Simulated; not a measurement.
Reactions of `C=[C](O)[GaH][CH3]`.

Isolated molecules relaxed with PBE0-D4/def2-TZVP; ΔE leaves out vibrations. CCSD(T)/CBS is the MP2 limit (def2-TZVPP, def2-QZVPP) plus CCSD(T) − MP2 in def2-TZVPP, frozen cores. This one scheme is used for every species, atoms too. For atomizations the MP2-based limit and the directly extrapolated one differ by several kJ/mol either way, and by 10 to 25 for some Ge, Se and Sn compounds, so smaller differences from it don't rank the levels. DFT in def2-TZVPP. Open shells (•) are unrestricted, without spin–orbit coupling. Spin–orbit coupling would lower the free atoms: a little for C, O; clearly for Ga. def2 core potentials past Kr. For Ga, In, Zr outer-core shells are correlated without core-valence functions, so the limit isn't a true one: a few kJ/mol of doubt a bond, and 10 to 20 or more in all where bonds break to atoms. Scalar relativity is left out up to krypton. Each species was taken in one conformer, which may not be the lowest.

```tsv
reaction	ωB97M-V (kJ/mol)	CCSD(T)/CBS(def2) (kJ/mol)
`C=[C](O)[GaH][CH3]` + BH₃ → `B[C](=C)[GaH][CH3]` + H₂O	-82	-90
`C=[C](O)[GaH][CH3]` + `BB1CC1` → `[CH3][GaH][B]1CC1` + `BC(=C)O`	-13	-17
`C=[C](O)[GaH][CH3]` + `N=C(O)[O][InH2]` → `[CH3][GaH][O][InH2]` + `C=C(O)C(=N)O`	-72	-81
`C=[C](O)[GaH][CH3]` → `C/C(O)=[CH]/[GaH2]`	-11	-6
`C=[C](O)[GaH][CH3]` → 3 C• + Ga• + 7 H• + O•	4418	4423
`C=[C](O)[GaH][CH3]` + `OB(O)O[SiH3]` → `COB(O)O[SiH3]` + `C=[C](O)[GaH2]`	104	110
`C=[C](O)[GaH][CH3]` → `C=[C](C)[GaH][OH]`	-99	-107
`C=[C](O)[GaH][CH3]` + `OB1CS1` → `[CH3][GaH][B]1CS1` + `C=C(O)O`	133	134
`C=[C](O)[GaH][CH3]` + `[SiH3]OBO[SiH3]` → `C=[C](O)[GaH2]` + `CB(O[SiH3])O[SiH3]`	-2	4
`C=[C](O)[GaH][CH3]` + `C[NH][Zr]([NH]C)([NH]C)[NH]C` → `C[NH][Zr]([NH]C)([NH]C)[N](C)C` + `C=[C](O)[GaH2]`	62	63
```

Largest T1 diagnostic: 0.016, for `[CH3][GaH][O][InH2]`.

Wall-clock times of runs on species here (3 to 13 atoms): CCSD(T)/def2-QZVPP single point (2 runs), 1.4 to 4.6 s each on 2 threads; PBE0-D4/def2-TZVP vibrational analysis (17 runs), 0.8 s to 6.5 min each on 2 to 4 threads, plus one NVIDIA H100 GPU for one of the runs. They ran on various AMD EPYC, Arm Neoverse and Intel Xeon processors (where recorded). Some hosts and some GPUs were shared, so the times are rough. The program was a development build.
